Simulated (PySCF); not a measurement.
Molfile (atoms numbered from 1):
```
C5H16N2OSi2
     RDKit          3D

 26 26  0  0  0  0  0  0  0  0999 V2000
   -1.9315    1.8700   -0.2169 C   0  0  0  0  0  0  0  0  0  0  0  0
   -1.6612    0.0176   -0.3007 Si  0  0  0  0  0  4  0  0  0  0  0  0
   -3.1725   -0.8592   -0.9698 C   0  0  0  0  0  0  0  0  0  0  0  0
   -1.2015   -0.6412    1.3944 C   0  0  0  0  0  0  0  0  0  0  0  0
   -0.4137   -0.2929   -1.3814 O   0  0  0  0  0  0  0  0  0  0  0  0
    1.2342   -0.1676   -1.3222 Si  0  0  0  0  0  4  0  0  0  0  0  0
    2.0960   -1.3725   -0.4298 N   0  0  0  0  0  0  0  0  0  0  0  0
    2.5952   -0.8514    0.8299 C   0  0  0  0  0  0  0  0  0  0  0  0
    2.8430    0.6421    0.6030 C   0  0  0  0  0  0  0  0  0  0  0  0
    1.7747    1.1052   -0.2678 N   0  0  0  0  0  0  0  0  0  0  0  0
   -1.0099    2.3618    0.1312 H   0  0  0  0  0  0  0  0  0  0  0  0
   -2.1900    2.2782   -1.2065 H   0  0  0  0  0  0  0  0  0  0  0  0
   -2.7446    2.1262    0.4810 H   0  0  0  0  0  0  0  0  0  0  0  0
   -3.4141   -0.5009   -1.9826 H   0  0  0  0  0  0  0  0  0  0  0  0
   -3.0018   -1.9455   -1.0289 H   0  0  0  0  0  0  0  0  0  0  0  0
   -4.0509   -0.6863   -0.3279 H   0  0  0  0  0  0  0  0  0  0  0  0
   -0.3376   -0.0888    1.7950 H   0  0  0  0  0  0  0  0  0  0  0  0
   -0.9330   -1.7082    1.3447 H   0  0  0  0  0  0  0  0  0  0  0  0
   -2.0369   -0.5324    2.1045 H   0  0  0  0  0  0  0  0  0  0  0  0
    1.6316   -0.0860   -2.7527 H   0  0  0  0  0  0  0  0  0  0  0  0
    1.9165   -2.3670   -0.4672 H   0  0  0  0  0  0  0  0  0  0  0  0
    3.5332   -1.3458    1.1355 H   0  0  0  0  0  0  0  0  0  0  0  0
    1.8727   -0.9840    1.6609 H   0  0  0  0  0  0  0  0  0  0  0  0
    3.8456    0.7805    0.1499 H   0  0  0  0  0  0  0  0  0  0  0  0
    2.8443    1.1765    1.5686 H   0  0  0  0  0  0  0  0  0  0  0  0
    1.8302    2.0768   -0.5467 H   0  0  0  0  0  0  0  0  0  0  0  0
  1  2  1  0
  2  3  1  0
  2  4  1  0
  2  5  1  0
  5  6  1  0
  6  7  1  0
  7  8  1  0
  8  9  1  0
  9 10  1  0
 10  6  1  0
  1 11  1  0
  1 12  1  0
  1 13  1  0
  3 14  1  0
  3 15  1  0
  3 16  1  0
  4 17  1  0
  4 18  1  0
  4 19  1  0
  6 20  1  0
  7 21  1  0
  8 22  1  0
  8 23  1  0
  9 24  1  0
  9 25  1  0
 10 26  1  0
M  END
```

Geometry: PBE0-D3(BJ)/def2-SVP; GIAO shifts from PySCF 2.14, gas phase, non-relativistic, averaged over equivalent atoms.

At WP04/pcSseg-1 (264 basis functions, 2.1 min wall time on 1 thread of an Arm Neoverse V1, shared host):
| atoms | δ (ppm) |
| --- | --- |
| C8/C9 | 47.7 |
| C1/C3/C4 | 1.8 |
| Si2 | 7.4 |
| Si6 | -50.0 |
| O5 | 78.6 |
| N7/N10 | 35.2 |
| H20 | 4.24 |
| H23/H25 | 3.01 |
| H22/H24 | 2.89 |
| H21/H26 | 0.41 |
| H11/H12/H13/H14/H15/H16/H17/H18/H19 | 0.15 |

Referencing at the same level of theory: $^{13}$C (172.44 ppm) and $^{29}$Si (338.69 ppm) and $^{1}$H (31.56 ppm) against TMS; $^{17}$O (317.54 ppm) vs H2O; $^{15}$N (246.90 ppm) against NH3.

Q: Predict the values at PBE0/pcSseg-1 on the same geometry.

A: 
```csv
atoms,δ at PBE0/pcSseg-1,change
C8/C9,45.5,-2.2
C1/C3/C4,2.2,+0.4
Si2,17.1,+9.7
Si6,-34.8,+15.2
O5,106.2,+27.6
N7/N10,43.8,+8.6
H20,4.89,+0.65
H23/H25,3.22,+0.21
H22/H24,3.06,+0.17
H21/H26,0.49,+0.08
H11/H12/H13/H14/H15/H16/H17/H18/H19,0.16,+0.01
```

Referencing at the same level of theory: $^{13}$C (σ = 184.41 ppm), $^{29}$Si (σ = 351.99 ppm), $^{1}$H (σ = 31.27 ppm) against TMS; $^{17}$O (σ = 334.56 ppm) vs H2O; NH3 for $^{15}$N (σ = 265.67 ppm).

The largest change is at O5 (oxygen bonded to 2 Si). Cost: 264 basis functions, 99 s wall time on 1 thread of an Arm Neoverse V1, shared host.

Experimental scales use liquid or dissolved standards, which lie at an offset from isolated NH3 (liquid NH3: subtract about 20 ppm) and H2O (liquid H2O: subtract about 36 ppm).
